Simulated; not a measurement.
Abridged output of a molecular run:

```
Functional definition: HF
1181 factors; integrals over basis functions are off by at most 1.3e-3 eV
mean field evaluation 1: about -77727.0335 eV, gradient 2.6e1 eV
mean field evaluation 2: about -77727.1149 eV, gradient 2.6e1 eV
mean field evaluation 4: about -77729.4039 eV, gradient 4.5e0 eV
mean field evaluation 8: about -77729.4842 eV, gradient 1.2e-1 eV
mean field evaluation 16: about -77729.3888 eV, gradient 1.2e0 eV
mean field -77729.48431976 eV, -2856.5058618144 hartree, gradient 5.3e-6 eV, S^2 0.000000; 0 other end points of the search recorded, 0 dependent functions left out
21 core orbitals not correlated: weight in the atoms' cores, before any rotation towards them, 1.000 or more for the frozen orbitals, at most 0.000 for the correlated occupied ones
reference -77729.48431976 eV, -2856.5058618144 hartree; 19, 19 occupied and 81, 81 virtual orbitals, 1181 factors
second order -20.01282913 eV of doubles, -0.00000000 eV of singles
cycle   1  -20.31157344 eV  change   -3.0e-1 eV  update   1.3e-1
cycle   2  -21.07392726 eV  change   -7.6e-1 eV  update   3.9e-2
cycle   3  -21.20417825 eV  change   -1.3e-1 eV  update   1.8e-2
cycle   4  -21.20060087 eV  change    3.6e-3 eV  update   5.0e-3
cycle   5  -21.20471992 eV  change   -4.1e-3 eV  update   2.3e-3
cycle   6  -21.20554860 eV  change   -8.3e-4 eV  update   6.6e-4
cycle   7  -21.20538156 eV  change    1.7e-4 eV  update   2.9e-4
cycle   8  -21.20547567 eV  change   -9.4e-5 eV  update   1.0e-4
cycle   9  -21.20546400 eV  change    1.2e-5 eV  update   4.4e-5
cycle  10  -21.20541851 eV  change    4.5e-5 eV  update   1.8e-5
cycle  11  -21.20540976 eV  change    8.8e-6 eV  update   6.7e-6
perturbative correction -0.75959323 eV, -0.0279145363 hartree
Total energy: -77751.44932275 eV, -2857.3130607858 hartree
```

Its atoms:

Cartesian coordinates in Å:
```
Si -0.1278 0.5708 -1.7054
S 1.3357 1.3507 -0.3851
Ge 0.1293 1.4077 1.5614
C 0.4589 -1.8781 1.9367
N 0.2143 -0.7767 1.7606
H -1.3088 1.4652 -1.8168
H -0.5958 -0.7729 -1.2646
H 0.4840 0.4199 -3.0558
H -1.2814 1.1233 0.8731
H 0.6915 -2.9098 2.0958
```

(1) Which basis set was used?
A. def2-TZVPP
B. def2-TZVPPD
C. cc-pV(Q+d)Z
D. def2-SVP

(2) Write the keys of the input that set method, charge and spin (a neutral closed shell needs none for the last two).

## Answers

(1) D. It gives 121 functions.

(2) 
```yaml
correlation: {method: ccsd_t}
```

Wall times of runs on this molecule (10 atoms): CCSD(T)/def2-SVP single point, 8 s; CCSD(T)/def2-TZVPP single point, 3.7 min. They ran on 4 threads of Arm Neoverse V2. The hosts were shared, and the program was a development build.
